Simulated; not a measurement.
[closo-2-CB6 (H on C)]- (CH₇B₆⁻). Total charge -1; singlet. Geometry PBE-D4/def2-SVPD, basis def2-TZVPD.

```json
{"run": "A", "HOMO (eV)": "-2.36", "LUMO (eV)": "3.33"}
{"run": "B", "HOMO (eV)": "-1.97", "LUMO (eV)": "3.10"}
{"run": "C", "HOMO (eV)": "-1.27", "LUMO (eV)": "2.94"}
{"run": "D", "HOMO (eV)": "-1.44", "LUMO (eV)": "3.58"}
{"run": "E", "HOMO (eV)": "-1.21", "LUMO (eV)": "2.86"}
{"run": "F", "HOMO (eV)": "-3.66", "LUMO (eV)": "3.66"}
```

HSE06 is defined as in plane-wave codes, on full-range PBE exchange.

Problem. The runs used CAM-B3LYP, HSE06, PBE, PBE0, r2SCAN, revPBE. Estimate which is which.

Solution. A PBE0 (25 % exact exchange); B HSE06 (range-separated); C PBE (0 % exact exchange); D r2SCAN (0 % exact exchange); E revPBE (0 % exact exchange); F CAM-B3LYP (range-separated). Exact exchange lowers occupied and raises empty levels; among semilocal functionals meta-GGAs tend to open the gap a little, and such runs are hard to tell apart. The gap grows from 4.08 eV (revPBE) to 7.31 eV (CAM-B3LYP).

Cost: 6 timed runs behind this (inputs of 14 atoms) took 3.4 to 6 s of wall time each (median 4.5 s), on 4 threads of Intel Xeon at 2.6 GHz. Among them: PBE-D4/def2-TZVPD single point, 4.3 s. The hosts were shared with other jobs. The program was a development build.
